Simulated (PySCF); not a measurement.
C2H9AlO, neutral, multiplicity 1. Atoms are numbered in the order given.

```xyz
13

Al     0.3948    -0.2628    -0.2046
H      1.7946    -0.0786    -0.9840
C      0.4654    -0.3864     1.7712
H      1.2093     0.2873     2.2344
H      0.7454    -1.4084     2.0845
H     -0.5124    -0.1832     2.2465
C     -1.0771    -1.1644    -1.1508
H     -2.0468    -1.0259    -0.6408
H     -0.9009    -2.2541    -1.2047
H     -1.1963    -0.8142    -2.1909
O     -0.1171     1.7285    -0.2955
H     -0.1268     2.1307     0.5851
H      0.5090     2.2389    -0.8288
```

Coordinates come from a ωB97X-D3(BJ)/def2-SVP optimisation. The structure was generated by enumeration; whether it is a known compound was not checked.

The numbers are results of PySCF with TDDFT-PBE/def2-SVPD, not measurements.

Vertical excitations. 

Computed lowest excited states:
```csv
state,energy (eV),λ (nm),f,main pairs
S1,4.31,288,0.002,HOMO→LUMO 99 %
S2,4.51,275,0.004,HOMO−1→LUMO 99 %
S3,5.85,212,0.027,HOMO→LUMO+1 99 %
S4,6.06,205,0.045,HOMO−1→LUMO+1 97 %
S5,6.25,198,0.012,HOMO→LUMO+2 95 %
S6,6.40,194,0.021,HOMO−1→LUMO+2 95 %
S7,6.59,188,0.045,"HOMO→LUMO+3 61 %, HOMO−2→LUMO 34 %"
S8,6.60,188,0.089,"HOMO−2→LUMO 61 %, HOMO→LUMO+3 35 %"
S9,6.78,183,0.067,HOMO−1→LUMO+3 97 %
S10,7.04,176,0.004,HOMO→LUMO+4 98 %
T1,4.25,291,0,HOMO→LUMO 99 %
T2,4.40,282,0,HOMO−1→LUMO 99 %
T3,5.70,218,0,HOMO→LUMO+1 98 %
T4,5.82,213,0,HOMO−1→LUMO+1 97 %
```
Triplets are in the Tamm–Dancoff approximation, which puts them higher than full response would, so one can lie above its singlet here.
